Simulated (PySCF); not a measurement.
Choosing a molecule for a target property.

All species are isolated and taken at one optimised geometry (atoms past krypton carry core potentials, spin–orbit coupling is left out); the electronic structure was computed with PySCF and density fitting.

The conformers computed, where there is a choice (atom-mapped SMILES and torsion angles):
- `[CH3:1][CH2:2][NH+:3]1[CH2:4][CH2:5][CH2:6]1`: C1–C2–N3–C4 -70°
- `[CH2:1]=[CH:2][c:3]1[cH:4][c:5]([CH3:6])[cH:7][cH:8][c:9]1[OH:10]`: C1–C2–C3–C4 -32°, H–O10–C9–C8 169°

(1) Wanted: lowest singlet excitation below 5.5 eV (TDDFT B3LYP/def2-SVPD) and static isotropic polarisability above 130 au (B3LYP/def2-SVPD), at PBE0-D3(BJ)/def2-SVP geometries. Which candidate meets both?
A. `C=CC1=C(O)C=CC(C)=C1`
B. `C[c-]12->[Hf+]345([F])([F])([F])<-[cH]([cH]->3[cH]->41)[cH]->52`
C. `CN1C=CN=N1`
D. `CC(C)=[N+](C)C`
E. `[CH3][Sn]([CH3])([CH3])[c]1ccccc1`
F. `CC[NH+]1CCC1`

(2) Wanted: HOMO energy above -7 eV (B3LYP/def2-SVPD) and HOMO–LUMO gap below 6 eV (B3LYP/def2-SVPD), at PBE0-D3(BJ)/def2-SVP geometries. Which candidate meets both?
A. `CC(C)=[N+](C)C`
B. `C=CC1=C(O)C=CC(C)=C1`
C. `CC[NH+]1CCC1`
D. `[CH3][Sn]([CH3])([CH3])[C]1=CC=CC=C1`
E. `CC[Si](I)(I)CC`
F. `Cn1ccnn1`

## Answers

(1) E. Computed values:
```
                                                        species  lowest singlet excitation  static isotropic polarisability
                                           C=CC1=C(O)C=CC(C)=C1                    4.15 eV                         116.8 au
                              [CH3][Sn]([CH3])([CH3])[c]1ccccc1                    5.29 eV                         148.2 au
C[c-]12->[Hf+]345([F])([F])([F])<-[cH]([cH]->3[cH]->41)[cH]->52                    5.44 eV                          97.5 au
                                                     CN1C=CN=N1                    5.59 eV                          55.4 au
                                                 CC(C)=[N+](C)C                    6.83 eV                          65.9 au
                                                   CC[NH+]1CCC1                    8.78 eV                          61.6 au
```

(2) B. Computed values:
```
                             species  HOMO energy  HOMO–LUMO gap
                        CC[NH+]1CCC1    -14.31 eV        9.79 eV
                      CC(C)=[N+](C)C    -13.50 eV        7.06 eV
                            Cn1ccnn1     -7.35 eV        6.93 eV
                      CC[Si](I)(I)CC     -7.08 eV        5.86 eV
[CH3][Sn]([CH3])([CH3])[C]1=CC=CC=C1     -6.88 eV        6.32 eV
                C=CC1=C(O)C=CC(C)=C1     -6.04 eV        4.72 eV
```

Timing: 7 timed runs behind this (TDDFT B3LYP/def2-SVPD; inputs of 11 to 24 atoms) took 71 s to 7 min of wall time each (median 4 min), on one thread of Arm Neoverse V2 or Intel Xeon at 2.5 GHz (where recorded). Some hosts were shared with other jobs.
